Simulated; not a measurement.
Consider the formal exchange of groups at a B–O bond: `BB(C)OC` + CH₄ → `BB(C)C` + CH₃OH.

Gas-phase electronic energies from the program, PBE0-D4/def2-TZVP geometries. CCSD(T)/CBS is the MP2 limit (def2-TZVPP, def2-QZVPP) plus CCSD(T) − MP2 in def2-TZVPP, frozen cores. This one scheme is used for every species. Functionals use def2-TZVPP. Each species was taken in one conformer, which may not be the lowest.

(1) Is it downhill or uphill in electronic energy at CCSD(T)/CBS, and by how much? (An estimate is asked.)

(2) What do these levels give: r2SCAN-D4, PBE0-D4, PBE, HF/def2-TZVPP, CCSD/def2-TZVPP, HF/def2-QZVPP? (An estimate is asked.)

Largest T1 diagnostic among the species: 0.013.

Answers

(1) Computed: Uphill: ΔE = +32.2 kcal/mol.

(2) Computed: r2SCAN-D4 32.2, PBE0-D4 31.1, PBE 30.9, HF/def2-TZVPP 33.0, CCSD/def2-TZVPP 32.7, HF/def2-QZVPP 32.9 kcal/mol.

Wall times of runs on species here: CCSD(T)/def2-TZVPP single point (4 runs), 0.55 s to 5.7 min each. They ran on 2 to 4 threads of Arm Neoverse N1 or Arm Neoverse V2 (where recorded). Some shared hosts; development build.
